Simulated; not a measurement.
Input:
A basis named .json is the Basis Set Exchange file of that set.

Input:
```yaml
crystal:
  periodic: [false, false, false]
  atoms:
    - {symbol: F, position_ang: [-0.04514898, 1.56520838, 0.01877883]}
    - {symbol: C, position_ang: [-0.00856108, 0.29679236, 0.00356081]}
    - {symbol: Cl, position_ang: [1.45882399, -0.42502430, -0.00382508]}
    - {symbol: Cl, position_ang: [-1.43190004, -0.50836567, -0.00737341]}
basis:
  gaussian:
    orbitals: cc-pV_T+d_Z.json
    fitting: {mean_field: def2-universal-jkfit, correlation: cc-pVTZ-RIFIT.json}
total_charge: 1
magnetization: {spin_polarized: false}
correlation: {method: mp2, electrons: outside_noble_gas}
```

**Question.** What final total energy does it print?

**Answer.** -1056.80616 Eh (RI-MP2/cc-pV(T+d)Z). The basis has 138 functions.
